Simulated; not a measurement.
C₂H₉BSSi (`CBC[SiH2]S`), relaxed with RKS PBE-D4/def2-SVP in the Gaussian-basis code of the program from a rough embedded geometry. The force threshold is 0.03 eV/Å; the program also tests the step.

Total charge 0; spin multiplicity 1.

Start:

```xyz
14

C     1.489   -1.404   -0.232
B     1.212    0.051    0.173
C    -0.116    0.453    0.923
Si   -1.652    0.328   -0.081
S    -1.429    1.600   -1.861
H     0.689   -1.771   -1.012
H     1.405   -2.111    0.639
H     2.445   -1.529   -0.700
H     2.072    0.826    0.034
H    -0.222   -0.200    1.863
H    -0.012    1.501    1.293
H    -2.815    0.686    0.644
H    -1.783   -1.128   -0.631
H    -1.284    2.699   -1.052
```

| step | energy (eV) | largest force (eV/Å) | largest move (Å) |
| --- | --- | --- | --- |
| 1 | -21589.5964 | 2.476 | 0.000 |
| 2 | -21589.8832 | 1.081 | 0.129 |
| 3 | -21589.9458 | 0.373 | 0.090 |
| 4 | -21589.9660 | 0.263 | 0.040 |
| 5 | -21589.9931 | 0.105 | 0.200 |
| 6 | -21589.9937 | 0.358 | 0.198 |
| 7 | -21589.9950 | 0.368 | 0.200 |
| 8 | -21590.0203 | 0.188 | 0.056 |
| 9 | -21590.0240 | 0.206 | 0.162 |
| 10 | -21590.0284 | 0.135 | 0.038 |
| 11 | -21590.0338 | 0.079 | 0.086 |
| 12 | -21590.0344 | 0.078 | 0.019 |
| 13 (rejected) | -21590.0307 | 0.323 | 0.196 |
| 14 | -21590.0371 | 0.027 | 0.091 |
| 15 | -21590.0374 | 0.068 | 0.074 |
| 16 | -21590.0380 | 0.039 | 0.016 |
| 17 | -21590.0382 | 0.050 | 0.026 |
| 18 | -21590.0387 | 0.032 | 0.028 |
| 19 | -21590.0390 | 0.075 | 0.054 |
| 20 | -21590.0393 | 0.055 | 0.011 |
| 21 | -21590.0396 | 0.026 | 0.035 |
| 22 | -21590.0398 | 0.036 | 0.043 |
| 23 | -21590.0399 | 0.039 | 0.022 |
| 24 | -21590.0400 | 0.032 | 0.012 |
| 25 | -21590.0400 | 0.007 | 0.008 |

End:

```xyz
14

C     1.469   -1.307   -0.388
B     1.063    0.124    0.111
C    -0.082    0.378    1.148
Si   -1.675    0.339    0.117
S    -1.346    1.126   -1.884
H     1.567   -1.336   -1.494
H     0.817   -2.140   -0.056
H     2.498   -1.507   -0.007
H     1.684    1.085   -0.321
H    -0.210   -0.440    1.890
H    -0.034    1.358    1.666
H    -2.787    1.071    0.822
H    -2.108   -1.074   -0.152
H    -0.855    2.322   -1.452
```

Run time 42 s (4 threads of an Arm Neoverse V2 on a shared host); peak host memory 0.17 GiB.
